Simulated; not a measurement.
Input (B3LYP-D3(BJ)/def2-TZVP):

Input:
```yaml
crystal:
  periodic: [false, false, false]
  atoms:
    - {symbol: C, position_ang: [2.04798614, -0.06765971, 0.20237734]}
    - {symbol: C, position_ang: [0.93032102, 0.06928396, -0.21339074]}
    - {symbol: C, position_ang: [-0.47888574, 0.00121204, -0.02382081]}
    - {symbol: H, position_ang: [-0.83399730, -0.77006469, -0.72567282]}
    - {symbol: H, position_ang: [-0.84006977, -0.28797915, 0.97516751]}
    - {symbol: H, position_ang: [-0.83604089, 1.03062606, -0.19615421]}
basis:
  gaussian:
    orbitals: def2-TZVP
hamiltonian:
  xc: b3lyp
  dispersion: d3bj
total_charge: 1
relax: {f_tol: 0.002, max_steps: 150}
```

Output:

```
WARN dft: RAYON_NUM_THREADS=1 ignored (pool sized by the plan → 1); use --threads N
Functional definition: B3LYP
integrals: 0.02 GiB planned
672 factors; their error is unknown
mean field: 0.29 GiB planned
mean field evaluation 1: about -3122.7292 eV, gradient 9.2e1 eV
mean field evaluation 2: about -3027.7170 eV, gradient 1.9e2 eV
mean field evaluation 4: about -3138.8645 eV, gradient 4.2e1 eV
mean field evaluation 8: about -3144.0786 eV, gradient 2.4e-1 eV
mean field evaluation 16: about -3144.0676 eV, gradient 2.4e-3 eV
mean field evaluation 32: about -3144.0185 eV, gradient 4.0e0 eV
mean field -3144.06756977 eV, -115.5423520637 hartree, gradient 4.1e-5 eV, S^2 0.000000; 2 other end points of the search recorded, 0 dependent functions left out
the calculation of the forces begins
reference -3144.06777660 eV, -115.5423596642 hartree; 10, 10 occupied and 101, 101 virtual orbitals, 672 factors
relax step   1: F+E_penalty+E_count = -3144.21547578 eV  Δ(F+E_penalty+E_count) = +0.000e0 eV  max|allowed force component| = 8.633e0 eV/Å  Δτ_max = 0.0000 Å  (64 SCF iters, accepted)
these checks for a lower state are left out or cut short: starts, cluster_reference, orbital_swaps, neighbouring_geometries, increment
integrals: 0.02 GiB planned
672 factors; their error is unknown
mean field: 0.28 GiB planned
mean field -3144.56293112 eV, -115.5605562574 hartree, gradient 1.7e-5 eV, S^2 0.000000; 0 other end points of the search recorded, 0 dependent functions left out
the calculation of the forces begins
reference -3144.56314006 eV, -115.5605639356 hartree; 10, 10 occupied and 101, 101 virtual orbitals, 672 factors
relax step   2: F+E_penalty+E_count = -3144.70902316 eV  Δ(F+E_penalty+E_count) = -4.935e-1 eV  max|allowed force component| = 2.888e0 eV/Å  Δτ_max = 0.0713 Å  (65 SCF iters, accepted)
these checks for a lower state are left out or cut short: starts, cluster_reference, orbital_swaps, neighbouring_geometries, increment
integrals: 0.02 GiB planned
672 factors; their error is unknown
mean field: 0.28 GiB planned
mean field -3144.68761855 eV, -115.5651384359 hartree, gradient 1.5e-5 eV, S^2 0.000000; 0 other end points of the search recorded, 0 dependent functions left out
the calculation of the forces begins
reference -3144.68782868 eV, -115.5651461580 hartree; 10, 10 occupied and 101, 101 virtual orbitals, 672 factors
relax step   3: F+E_penalty+E_count = -3144.83292086 eV  Δ(F+E_penalty+E_count) = -1.239e-1 eV  max|allowed force component| = 7.894e-1 eV/Å  Δτ_max = 0.0567 Å  (62 SCF iters, accepted)
these checks for a lower state are left out or cut short: starts, cluster_reference, orbital_swaps, neighbouring_geometries, increment
integrals: 0.02 GiB planned
672 factors; their error is unknown
mean field: 0.28 GiB planned
mean field evaluation 64: about -3144.7375 eV, gradient 1.8e-5 eV
mean field -3144.73747498 eV, -115.5669706260 hartree, gradient 1.6e-5 eV, S^2 0.000000; 0 other end points of the search recorded, 0 dependent functions left out
the calculation of the forces begins
reference -3144.73768456 eV, -115.5669783280 hartree; 10, 10 occupied and 101, 101 virtual orbitals, 672 factors
relax step   4: F+E_penalty+E_count = -3144.88261445 eV  Δ(F+E_penalty+E_count) = -4.969e-2 eV  max|allowed force component| = 3.690e-1 eV/Å  Δτ_max = 0.0871 Å  (57 SCF iters, accepted)
these checks for a lower state are left out or cut short: starts, cluster_reference, orbital_swaps, neighbouring_geometries, increment
integrals: 0.02 GiB planned
672 factors; their error is unknown
mean field: 0.28 GiB planned
mean field -3144.75951644 eV, -115.5677806346 hartree, gradient 1.6e-5 eV, S^2 0.000000; 0 other end points of the search recorded, 0 dependent functions left out
the calculation of the forces begins
reference -3144.75972568 eV, -115.5677883239 hartree; 10, 10 occupied and 101, 101 virtual orbitals, 672 factors
relax step   5: F+E_penalty+E_count = -3144.90486904 eV  Δ(F+E_penalty+E_count) = -2.225e-2 eV  max|allowed force component| = 3.521e-1 eV/Å  Δτ_max = 0.0530 Å  (45 SCF iters, accepted)
these checks for a lower state are left out or cut short: starts, cluster_reference, orbital_swaps, neighbouring_geometries, increment
integrals: 0.02 GiB planned
[...]
integrals: 0.02 GiB planned
672 factors; their error is unknown
mean field: 0.29 GiB planned
mean field evaluation 160: about -3146.2398 eV, gradient 1.5e1 eV
mean field -3147.07884637 eV, -115.6530144376 hartree, gradient 2.0e-5 eV, S^2 0.000000; 0 other end points of the search recorded, 0 dependent functions left out
the calculation of the forces begins
reference -3147.07905364 eV, -115.6530220546 hartree; 10, 10 occupied and 101, 101 virtual orbitals, 672 factors
relax step  16: F+E_penalty+E_count = -3147.23413191 eV  Δ(F+E_penalty+E_count) = -1.582e-1 eV  max|allowed force component| = 6.225e-1 eV/Å  Δτ_max = 0.2000 Å  (37 SCF iters, accepted)
these checks for a lower state are left out or cut short: starts, cluster_reference, orbital_swaps, neighbouring_geometries, increment
integrals: 0.02 GiB planned
672 factors; their error is unknown
mean field: 0.29 GiB planned
mean field -3147.10254813 eV, -115.6538854609 hartree, gradient 1.4e-5 eV, S^2 0.000000; 0 other end points of the search recorded, 0 dependent functions left out
the calculation of the forces begins
reference -3147.10275468 eV, -115.6538930516 hartree; 10, 10 occupied and 101, 101 virtual orbitals, 672 factors
relax step  17: F+E_penalty+E_count = -3147.25810240 eV  Δ(F+E_penalty+E_count) = -2.397e-2 eV  max|allowed force component| = 3.837e-1 eV/Å  Δτ_max = 0.0480 Å  (32 SCF iters, accepted)
these checks for a lower state are left out or cut short: starts, cluster_reference, orbital_swaps, neighbouring_geometries, increment
integrals: 0.02 GiB planned
672 factors; their error is unknown
mean field: 0.29 GiB planned
mean field -3147.12611664 eV, -115.6547515878 hartree, gradient 1.8e-5 eV, S^2 0.000000; 0 other end points of the search recorded, 0 dependent functions left out
the calculation of the forces begins
reference -3147.12632293 eV, -115.6547591687 hartree; 10, 10 occupied and 101, 101 virtual orbitals, 672 factors
relax step  18: F+E_penalty+E_count = -3147.28257582 eV  Δ(F+E_penalty+E_count) = -2.447e-2 eV  max|allowed force component| = 8.843e-1 eV/Å  Δτ_max = 0.1419 Å  (37 SCF iters, accepted)
these checks for a lower state are left out or cut short: starts, cluster_reference, orbital_swaps, neighbouring_geometries, increment
integrals: 0.02 GiB planned
672 factors; their error is unknown
mean field: 0.29 GiB planned
mean field -3147.16458851 eV, -115.6561654030 hartree, gradient 1.9e-5 eV, S^2 0.000000; 0 other end points of the search recorded, 0 dependent functions left out
the calculation of the forces begins
reference -3147.16478980 eV, -115.6561728004 hartree; 10, 10 occupied and 101, 101 virtual orbitals, 672 factors
relax step  19: F+E_penalty+E_count = -3147.32227064 eV  Δ(F+E_penalty+E_count) = -3.969e-2 eV  max|allowed force component| = 4.975e-1 eV/Å  Δτ_max = 0.1433 Å  (37 SCF iters, accepted)
these checks for a lower state are left out or cut short: starts, cluster_reference, orbital_swaps, neighbouring_geometries, increment
integrals: 0.02 GiB planned
672 factors; their error is unknown
mean field: 0.29 GiB planned
mean field evaluation 192: about -3147.2172 eV, gradient 4.8e-1 eV
mean field -3147.19815524 eV, -115.6573989576 hartree, gradient 2.0e-5 eV, S^2 0.000000; 0 other end points of the search recorded, 0 dependent functions left out
the calculation of the forces begins
reference -3147.19835583 eV, -115.6574063293 hartree; 10, 10 occupied and 101, 101 virtual orbitals, 672 factors
relax step  20: F+E_penalty+E_count = -3147.35559239 eV  Δ(F+E_penalty+E_count) = -3.332e-2 eV  max|allowed force component| = 7.135e-1 eV/Å  Δτ_max = 0.1280 Å  (39 SCF iters, accepted)
these checks for a lower state are left out or cut short: starts, cluster_reference, orbital_swaps, neighbouring_geometries, increment
integrals: 0.02 GiB planned
672 factors; their error is unknown
mean field: 0.29 GiB planned
mean field -3147.25808677 eV, -115.6596014007 hartree, gradient 2.4e-5 eV, S^2 0.000000; 0 other end points of the search recorded, 0 dependent functions left out
the calculation of the forces begins
reference -3147.25828428 eV, -115.6596086589 hartree; 10, 10 occupied and 101, 101 virtual orbitals, 672 factors
relax step  21: F+E_penalty+E_count = -3147.40574669 eV  Δ(F+E_penalty+E_count) = -5.015e-2 eV  max|allowed force component| = 6.632e-1 eV/Å  Δτ_max = 0.1669 Å  (37 SCF iters, accepted)
these checks for a lower state are left out or cut short: starts, cluster_reference, orbital_swaps, neighbouring_geometries, increment
integrals: 0.02 GiB planned
672 factors; their error is unknown
mean field: 0.29 GiB planned
mean field -3147.27264898 eV, -115.6601365518 hartree, gradient 2.3e-5 eV, S^2 0.000000; 0 other end points of the search recorded, 0 dependent functions left out
the calculation of the forces begins
reference -3147.27284587 eV, -115.6601437876 hartree; 10, 10 occupied and 101, 101 virtual orbitals, 672 factors
relax step  22: F+E_penalty+E_count = -3147.41770501 eV  Δ(F+E_penalty+E_count) = -1.196e-2 eV  max|allowed force component| = 1.678e-1 eV/Å  Δτ_max = 0.0357 Å  (33 SCF iters, accepted)
these checks for a lower state are left out or cut short: starts, cluster_reference, orbital_swaps, neighbouring_geometries, increment
integrals: 0.02 GiB planned
672 factors; their error is unknown
mean field: 0.29 GiB planned
mean field -3147.27650696 eV, -115.6602783301 hartree, gradient 2.4e-5 eV, S^2 0.000000; 0 other end points of the search recorded, 0 dependent functions left out
the calculation of the forces begins
reference -3147.27670352 eV, -115.6602855535 hartree; 10, 10 occupied and 101, 101 virtual orbitals, 672 factors
relax step  23: F+E_penalty+E_count = -3147.41985425 eV  Δ(F+E_penalty+E_count) = -2.149e-3 eV  max|allowed force component| = 6.810e-2 eV/Å  Δτ_max = 0.0212 Å  (33 SCF iters, accepted)
these checks for a lower state are left out or cut short: starts, cluster_reference, orbital_swaps, neighbouring_geometries, increment
integrals: 0.02 GiB planned
672 factors; their error is unknown
mean field: 0.29 GiB planned
mean field evaluation 224: about -3147.2784 eV, gradient 3.0e-4 eV
mean field -3147.27836753 eV, -115.6603467048 hartree, gradient 2.5e-5 eV, S^2 0.000000; 0 other end points of the search recorded, 0 dependent functions left out
the calculation of the forces begins
reference -3147.27856379 eV, -115.6603539172 hartree; 10, 10 occupied and 101, 101 virtual orbitals, 672 factors
relax step  24: F+E_penalty+E_count = -3147.42031493 eV  Δ(F+E_penalty+E_count) = -4.607e-4 eV  max|allowed force component| = 3.119e-2 eV/Å  Δτ_max = 0.0171 Å  (34 SCF iters, accepted)
these checks for a lower state are left out or cut short: starts, cluster_reference, orbital_swaps, neighbouring_geometries, increment
integrals: 0.02 GiB planned
672 factors; their error is unknown
mean field: 0.29 GiB planned
mean field -3147.27853450 eV, -115.6603528408 hartree, gradient 2.2e-5 eV, S^2 0.000000; 0 other end points of the search recorded, 0 dependent functions left out
the calculation of the forces begins
reference -3147.27873076 eV, -115.6603600534 hartree; 10, 10 occupied and 101, 101 virtual orbitals, 672 factors
relax step  25: F+E_penalty+E_count = -3147.42038606 eV  Δ(F+E_penalty+E_count) = -7.113e-5 eV  max|allowed force component| = 1.249e-2 eV/Å  Δτ_max = 0.0020 Å  (34 SCF iters, accepted)
these checks for a lower state are left out or cut short: starts, cluster_reference, orbital_swaps, neighbouring_geometries, increment
integrals: 0.02 GiB planned
672 factors; their error is unknown
mean field: 0.29 GiB planned
mean field -3147.27858108 eV, -115.6603545526 hartree, gradient 2.3e-5 eV, S^2 0.000000; 0 other end points of the search recorded, 0 dependent functions left out
the calculation of the forces begins
reference -3147.27877734 eV, -115.6603617650 hartree; 10, 10 occupied and 101, 101 virtual orbitals, 672 factors
relax step  26: F+E_penalty+E_count = -3147.42039203 eV  Δ(F+E_penalty+E_count) = -5.964e-6 eV  max|allowed force component| = 3.538e-3 eV/Å  Δτ_max = 0.0009 Å  (33 SCF iters, accepted)
these checks for a lower state are left out or cut short: starts, cluster_reference, orbital_swaps, neighbouring_geometries, increment
integrals: 0.02 GiB planned
672 factors; their error is unknown
mean field: 0.29 GiB planned
mean field -3147.27858917 eV, -115.6603548499 hartree, gradient 2.3e-5 eV, S^2 0.000000; 0 other end points of the search recorded, 0 dependent functions left out
the calculation of the forces begins
reference -3147.27878543 eV, -115.6603620624 hartree; 10, 10 occupied and 101, 101 virtual orbitals, 672 factors
relax step  27: F+E_penalty+E_count = -3147.42039283 eV  Δ(F+E_penalty+E_count) = -8.055e-7 eV  max|allowed force component| = 1.234e-3 eV/Å  Δτ_max = 0.0003 Å  (33 SCF iters, accepted)
integrals: 0.02 GiB planned
672 factors; their error is unknown
mean field: 0.29 GiB planned
mean field evaluation 256: about -3138.9721 eV, gradient 6.1e1 eV
mean field -3147.27858917 eV, -115.6603548499 hartree, gradient 2.2e-5 eV, S^2 0.000000; 1 other end points of the search recorded, 0 dependent functions left out
the calculation of the forces begins
reference -3147.27878543 eV, -115.6603620624 hartree; 10, 10 occupied and 101, 101 virtual orbitals, 672 factors
Total energy: -3147.42058909 eV, -115.6655732509 hartree
Atom 0 at     1.228637     0.787581     0.168814 Å, force     0.000412     0.000827    -0.000196 eV/Å
Atom 1 at     0.525829    -0.317006     0.475469 Å, force    -0.000245    -0.000146     0.000002 eV/Å
Atom 2 at    -0.499704     0.121017    -0.338046 Å, force    -0.001169    -0.001166     0.000176 eV/Å
Atom 3 at    -1.413656    -0.463705    -0.463240 Å, force     0.000975     0.001234    -0.000168 eV/Å
Atom 4 at     0.604298    -1.217488     1.071086 Å, force    -0.000004    -0.000260     0.000039 eV/Å
Atom 5 at    -0.456090     1.065019    -0.895576 Å, force     0.000030    -0.000489     0.000147 eV/Å
Dipole moment:    -0.349931    -0.289832    -0.007340 e Å
```
